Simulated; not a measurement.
Spin states of FeN, started linear. Each multiplicity (2, 4, 6, 8) was relaxed separately from this start (or a copy with other small noise):

```xyz
2

Fe     0.0015    -0.0179    -1.0035
N     -0.0015     0.0179     1.0035
```

Charge 0. Energies are electronic, without zero-point terms. Only these multiplicities were tried. The multiplicity alone is fixed; the spatial state is the one that the search reached.

Results with PBE/def2-TZVP (unrestricted):

| state | ΔE (kcal/mol) | <S²> | point group | bonding | Hessian |
|---|---|---|---|---|---|
| doublet | 4.3 | 1.28 | C∞v | same bonds | minimum |
| quartet | 0.0 | 3.85 | C∞v | same bonds | minimum |
| sextet | 5.5 | 8.77 | C∞v | same bonds | minimum |
| octet | 57.6 | 15.76 | C∞v | same bonds | minimum |

- doublet: Bonds (Å): Fe1–N2 1.541.
- quartet: Distances (Å): Fe1–N2 1.558.
- sextet: Distances (Å): Fe1–N2 1.610.
- octet: Bonds (Å): Fe1–N2 1.918.

doublet: <S²> is 1.28 against 0.75 for a pure state, so the energy is that of a mixture of spin states.
quartet: <S²> is 3.85 against 3.75 for a pure state.
